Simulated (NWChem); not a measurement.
|  | SMILES | formula | geometry optimised at |
|---|---|---|---|
| A | [F][Pb][F] | PbF2, singlet | PBE0/def2-SVP |
| B | [O]=[Ti]([Cl])[Cl] | TiOCl2 | PBE0/def2-SVP |
| C | [Sb]#[Sb] | Sb2 | PBE0/def2-SVP |
| D | [AsH3] | AsH3 | PBE0/def2-SVP |

Question: Rank by static isotropic polarisability, lowest first, as NWChem gives it at B3LYP/def2-SVPD; def2 core potentials past Kr.

Answer: D (34.9 bohr³), A (37.4 bohr³), B (63.5 bohr³), C (90.9 bohr³)
